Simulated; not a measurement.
Problem. Charge is removed step by step from the 4s down level of the caesium ion Cs24+, starting from [Ar] 3d10 4s(up 1, down 1) 4p1. All-electron calculation, scalar-relativistic Kohn-Sham, r2SCAN, spin-polarised, spherical densities, finite nucleus; open shells are filled with parallel spins first (spin-orbit coupling, left out, can overturn this in heavy ions); meta-GGA in the generalised Kohn-Sham scheme; Fermi nuclear charge, rms radius 4.8041 fm. Program: a radial shooting solver on a logarithmic mesh with Libxc functionals. At the starting occupation the eigenvalue is -826.36 eV. Estimate the energy to remove one whole electron from this level, the eigenvalue at the end, and how far E(n) bends from a straight line.

Solution. Delta-SCF 840.34 eV; final eigenvalue -852.43 eV; the deviation from the straight line is -3.380 eV at 0.5 electron removed, the largest on the grid computed. Slater's transition state (half an electron removed) gives 841.00 eV. Integrating minus the eigenvalue over the occupation (Janak's theorem) gives 840.59 eV. In this scalar-relativistic scheme the density is built from large components alone, so the theorem holds only approximately. The mean slope of the eigenvalue, de/dn, is 26.1 eV per electron.

Cost: 9 timed runs behind this took 0.15 to 0.17 s of wall time each (median 0.15 s), on one thread (processor not recorded).
